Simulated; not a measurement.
The numbers below are computed, except where a source is named.
All-electron atom: Np V in [Rn] 5f3. Level of theory: scalar-relativistic Kohn-Sham, PBE, spin-polarised, spherical densities, finite nucleus; open shells are filled with parallel spins first (spin-orbit coupling, left out, can overturn this in heavy ions); Fermi nuclear charge, rms radius 5.7436 fm (a radial shooting solver on a logarithmic mesh with Libxc functionals).

Local quantities along the radius. ELF = 1/(1 + alpha^2) is the electron localisation function; alpha = (tau - tau_W)/tau_unif compares the Pauli kinetic energy density with that of the uniform gas (summed over spins); s = |grad rho|/(2 (3 pi^2)^(1/3) rho^(4/3)) is the reduced gradient; r v_xc is r times the local exchange-correlation potential of spin up (hartree bohr). tau is taken from the large components.

r (bohr),ELF,alpha,s,r v_xc
0.0005376,1.000,0.01677,1.304,-0.1362
0.0006259,1.000,0.01751,1.195,-0.1428
0.0007286,1.000,0.01841,1.099,-0.1502
0.0008483,1.000,0.01948,1.015,-0.1588
0.0009875,1.000,0.02077,0.9416,-0.1689
0.00114,1.000,0.02225,0.8810,-0.1800
0.001328,0.999,0.02415,0.8261,-0.1936
0.001546,0.999,0.02650,0.7796,-0.2091
0.001799,0.999,0.02944,0.7411,-0.2266
0.002095,0.999,0.03317,0.7099,-0.2461
0.002439,0.999,0.03798,0.6858,-0.2675
0.002839,0.998,0.04427,0.6683,-0.2906
0.003305,0.997,0.05268,0.6573,-0.3153
0.003848,0.996,0.06415,0.6527,-0.3412
0.004443,0.994,0.07918,0.6542,-0.3664
0.005173,0.990,0.1017,0.6619,-0.3931
0.006022,0.982,0.1347,0.6756,-0.4191
0.007011,0.967,0.1845,0.6945,-0.4437
0.008162,0.936,0.2610,0.7166,-0.4658
0.009501,0.874,0.3795,0.7375,-0.4847
0.01106,0.761,0.5600,0.7484,-0.5002
0.01288,0.601,0.8156,0.7348,-0.5126
0.01499,0.444,1.119,0.6790,-0.5231
0.01731,0.354,1.351,0.5803,-0.5348
0.02015,0.340,1.393,0.4493,-0.5604
0.02346,0.408,1.206,0.3388,-0.6129
0.02731,0.535,0.9325,0.2853,-0.6875
0.0318,0.661,0.7154,0.2898,-0.7655
0.03702,0.734,0.6018,0.3336,-0.8319
0.0431,0.737,0.5969,0.3961,-0.8775
0.05017,0.660,0.7175,0.4549,-0.8983
0.05841,0.507,0.9861,0.4732,-0.8981
0.06745,0.377,1.285,0.4125,-0.8952
0.07853,0.361,1.329,0.2855,-0.9329
0.09142,0.481,1.038,0.2052,-1.042
0.1064,0.638,0.7539,0.2265,-1.163
0.1239,0.706,0.6460,0.3135,-1.235
0.1442,0.641,0.7484,0.4167,-1.236
0.1679,0.441,1.126,0.4570,-1.180
0.1955,0.307,1.504,0.3311,-1.138
0.2276,0.403,1.218,0.1701,-1.256
0.2628,0.606,0.8067,0.1706,-1.414
0.306,0.713,0.6341,0.2778,-1.512
0.3562,0.677,0.6901,0.4200,-1.489
0.4146,0.502,0.9961,0.5387,-1.368
0.4827,0.324,1.445,0.5099,-1.234
0.562,0.366,1.316,0.3482,-1.240
0.6542,0.569,0.8706,0.3139,-1.346
0.7616,0.646,0.7396,0.4090,-1.386
0.8866,0.557,0.8922,0.5233,-1.341
1.024,0.424,1.165,0.5709,-1.268
1.192,0.388,1.256,0.5362,-1.224
1.388,0.493,1.015,0.5279,-1.221
1.616,0.619,0.7838,0.6411,-1.195
1.881,0.650,0.7331,0.8895,-1.098
2.189,0.558,0.8892,1.313,-0.9162
2.549,0.347,1.373,2.036,-0.7113
2.967,0.125,2.648,3.362,-0.5946
3.454,0.024,6.433,6.059,-0.4972
3.99,0.003,18.94,11.64,-0.3489
4.644,0.000,78.13,25.83,-0.1967
5.407,0.000,432.2,64.77,-0.09453

On this mesh the ELF has minima near r = 0.020, 0.079, 0.20, 0.48, 1.2 bohr, which separate the shells, and maxima near 0.043 (0.74), 0.12 (0.71), 0.31 (0.71), 0.76 (0.65), 1.9 (0.65).

The calculation behind this took 0.35 s (wall time) on one thread (processor not recorded).
